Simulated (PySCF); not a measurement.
**V(CH3)4: what the settings change**

The complex V(CH3)4 (charge 0) contains V(IV), shell d1. The structure is a PBE0-D3(BJ)/def2-SVP geometry optimised for multiplicity 2; coordination tetrahedral, point group D2d, metal–donor distances 2.02 Å.

The d shell alone is too small an active space for V(CH3)4 (an active orbital has only 0.64 squared overlap with the free ion's shell): its levels, fitted parameters, g values and moments show what this model gives and aren't sound predictions.

```
17

V     0.000    0.000    0.000
C     1.180    1.180    1.129
H     2.240    0.975    0.903
H     0.975    2.240    0.903
H     0.991    0.991    2.199
C     1.180   -1.180   -1.129
H     2.240   -0.975   -0.903
H     0.975   -2.240   -0.903
H     0.991   -0.991   -2.199
C    -1.180   -1.180    1.129
H    -2.240   -0.975    0.903
H    -0.975   -2.240    0.903
H    -0.991   -0.991    2.199
C    -1.180    1.180   -1.129
H    -2.240    0.975   -0.903
H    -0.975    2.240   -0.903
H    -0.991    0.991   -2.199
```

Method (PySCF 2.14, density fitting): CASSCF(1,5) with orbitals averaged over all microstates of the shell, strongly contracted NEVPT2 on the averaged canonical orbitals; basis x2c-TZVPall on the metal, x2c-SVPall elsewhere; spin-free X2C; gas phase; spin-orbit coupling by state interaction with the mean-field operator over all roots.

Base run: NEVPT2 ground state 2A1 (from 2E), next 2B1 (from 2E) at 397, then 2E (from 2T2) at 15432 cm⁻¹, 10Dq(NEVPT2) 15774, ζ 141 cm⁻¹, g 1.954 1.954 2.002, μeff(300 K) 1.73 μB.

What happens with the basis x2c-TZVPall on all atoms?

NEVPT2 ground state 2A1 (from 2E), next 2B1 (from 2E) at 389, then 2E (from 2T2) at 14977 cm⁻¹, 10Dq(NEVPT2) 15309, ζ 142 cm⁻¹, g 1.953 1.953 2.002, μeff(300 K) 1.73 μB. It took 23 s against 12 s on a shared host of the same kind.

Charge-transfer states lie outside this active space and may come lower than some of these levels. NEVPT2 lifts 2E (from 2T2) from 13041 to 15432 cm⁻¹; on the d shell alone such lifts tend to overshoot. NEVPT2 on the d shell alone tends to put d–d bands too high for such charged or covalently bound ions.

Hardware used for the timed runs behind this: one thread of Arm Neoverse V1. The machines were shared with other jobs.
